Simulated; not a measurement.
```yaml
crystal:
  periodic: [false, false, false]
  atoms:
    - {symbol: In, position_ang: [-3.091604, -2.126288, 0.606040]}
    - {symbol: In, position_ang: [1.921582, -2.285441, 0.792006]}
    - {symbol: In, position_ang: [-2.225536, 0.789820, -0.550386]}
    - {symbol: In, position_ang: [0.208898, 3.212688, 1.002290]}
    - {symbol: In, position_ang: [1.027467, -0.580600, -2.751108]}
    - {symbol: P, position_ang: [1.228412, 0.466371, 1.716490]}
    - {symbol: P, position_ang: [1.908513, 1.135638, -0.274597]}
    - {symbol: P, position_ang: [-0.590036, -0.746478, 1.443294]}
    - {symbol: P, position_ang: [0.140595, 1.743742, -1.418426]}
    - {symbol: P, position_ang: [-0.528281, -1.609451, -0.565584]}
basis:
  gaussian: {orbitals: def2-TZVP}
total_charge: 1
magnetization: {spin_polarized: true, initial_magnetization: 1}
hamiltonian: {xc: pbe0, dispersion: d4}
scf: {omitted_lower_state_checks: [starts]}
output: {orbitals: {seedname: orbitals}}
```

```sh
$ dft run in.yaml --threads 4 --pin off --events-out ev --progress --plain --max-ram 6963MiB
```

**Question.** Does this run fit into the memory that it is given?

**Answer.** No. It has 435 basis functions, and the program plans for 9 GiB where 7 GiB are given.

The PBE0-D4/def2-TZVP single point behind this (10 atoms in its input) lasted 14 s of wall time on 4 threads of Arm Neoverse V2. The host was shared, and the program was a development build.
